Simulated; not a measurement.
Reaction (cleavage of the Si–B bond): `C[SiH2]B(N)F` + `O[SiH2]F` → `C[SiH2]O[SiH2]F` + `NBF`

Gas-phase electronic energies from the program, PBE0-D4/def2-TZVP geometries. CBS: MP2 limit from def2 TZ/QZ plus the TZ coupled-cluster correction, frozen cores. This one scheme is used for every species. Functionals use def2-TZVPP. B3LYP here is the variant with VWN-RPA as its local correlation; programs differ in this. HSE06 is defined as in plane-wave codes. One conformer a species, not always the lowest.

| level | ΔE (kcal/mol) | difference from CCSD(T)/CBS |
| --- | --- | --- |
| LDA (SPW92) | -27.4 | 5.7 |
| PBE-D4 | -27.3 | 5.8 |
| revPBE-D4 | -27.3 | 5.8 |
| r2SCAN-D4 | -31.9 | 1.2 |
| B97M-V | -32.6 | 0.5 |
| PBE0-D4 | -29.6 | 3.5 |
| B3LYP-D4 | -33.3 | -0.2 |
| r2SCANh-D4 | -32.3 | 0.8 |
| r2SCAN0-D4 | -33.0 | 0.1 |
| BHLYP-D4 | -36.4 | -3.3 |
| CAM-B3LYP-D4 | -34.5 | -1.4 |
| ωB97X-V | -32.2 | 0.9 |
| B2PLYP | -33.8 | -0.7 |
| PBE-QIDH | -32.4 | 0.7 |
| PBE | -27.0 | 6.1 |
| revPBE | -26.7 | 6.4 |
| BLYP | -31.2 | 1.9 |
| r2SCAN | -31.8 | 1.3 |
| PBE0 | -29.3 | 3.8 |
| B3LYP | -32.9 | 0.2 |
| r2SCANh | -32.2 | 0.9 |
| HSE06 | -29.3 | 3.8 |
| BHLYP | -35.9 | -2.8 |
| CAM-B3LYP | -34.2 | -1.1 |
| LC-ωPBE | -30.8 | 2.3 |
| RPA@PBE/def2-TZVPP | -32.4 | 0.7 |
| HF/def2-SVP | -37.3 | -4.2 |
| MP2/def2-SVP | -32.9 | 0.2 |
| CCSD/def2-SVP | -32.1 | 1.0 |
| CCSD(T)/def2-SVP | -31.3 | 1.8 |
| MP2/def2-TZVPP | -34.4 | -1.3 |
| SCS-MP2/def2-TZVPP | -35.2 | -2.1 |
| CCSD/def2-TZVPP | -33.7 | -0.6 |
| CCSD(T)/def2-TZVPP | -32.7 | 0.4 |
| HF/def2-QZVPP | -40.1 | -7.0 |
| MP2/def2-QZVPP | -34.8 | -1.7 |
| SCS-MP2/def2-QZVPP | -35.5 | -2.4 |
| HF/CBS(def2) | -40.2 | -7.1 |
| MP2/CBS(def2) | -34.7 | -1.6 |
| CCSD/CBS(def2) | -34.0 | -0.9 |
| CCSD(T)/CBS | -33.1 | 0 |

Largest T1 diagnostic among the species: 0.012.

From PBE to PBE0 (25 % exact exchange), in def2-TZVPP and without D4, ΔE moves by −2.3 kcal/mol. Leaving LDA and LC-ωPBE aside and taking each functional with its dispersion term where it has one, the values spread over 9.1 kcal/mol, from BHLYP-D4 to PBE-D4.

CCSD(T)/CBS has its own doubt, a few kJ/mol and more with outer-core shells, so smaller differences from it don't rank the levels.

Wall-clock times of runs on species here (6 to 12 atoms): revPBE-D4/def2-TZVPP single point (4 runs), 0.35 to 3.8 s each on 2 to 4 threads; BHLYP-D4/def2-TZVPP single point (4 runs), 0.45 to 6 s each on 2 to 4 threads; B3LYP-D4/def2-TZVPP single point (4 runs), 0.6 to 9 s each on 2 to 4 threads; r2SCANh-D4/def2-TZVPP single point (4 runs), 0.7 to 10 s each on 2 to 4 threads; PBE0-D4/def2-TZVP relaxation (4 runs), 3 s to 4 min each on 2 to 4 threads; CCSD(T)/def2-QZVPP single point, 2.8 min on 2 threads. They ran on Arm Neoverse N1 or Intel Xeon Platinum 8375C (where recorded). Some hosts were shared with other jobs. The program was a development build.
